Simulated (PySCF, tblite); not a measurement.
C4H6BClO.
Structure used (GFN2-xTB), in Å, numbered top down from 1:
```xyz
13
C4H6BClO angstrom
C     -2.090    2.017   -0.928
C     -1.610    1.108   -0.317
C     -1.014    0.010    0.416
C      0.414   -0.260   -0.073
O      0.947   -1.382    0.611
B      1.947   -1.395    1.464
Cl     2.848    0.031    1.886
H     -2.521    2.813   -1.458
H     -0.991    0.254    1.482
H     -1.618   -0.891    0.282
H      0.404   -0.508   -1.140
H      1.043    0.623    0.086
H      2.237   -2.419    1.949
```

Jobs on this species (13 atoms, 60 electrons) with PySCF (density fitting) and tblite. Hardware of each: one thread, Arm Neoverse N1 (aarch64), shared host. Other jobs ran on the host; a repeat could differ by tens of per cent or more.

| level and settings | work | basis functions | SCF cycles | wall time |
| --- | --- | --- | --- | --- |
| GFN2-xTB | Hessian by finite differences | – | – | – |
| GFN2-xTB | L-BFGS relaxation | – | – | – |
| PBE0/pcSseg-1 | shieldings, charges and field gradients | 156 | ? | ? |
| CAM-B3LYP/def2-SVPD | 8 singlets by full TDDFT, 3 Tamm–Dancoff triplets, polarisability, density and orbital grids written | 198 | ? | ? |

Fill in the missing figures.

- PBE0/pcSseg-1; shieldings, charges and field gradients: 31 s, 13 SCF cycles
- CAM-B3LYP/def2-SVPD; 8 singlets by full TDDFT, 3 Tamm–Dancoff triplets, polarisability, density and orbital grids written: 73 s, 13 SCF cycles
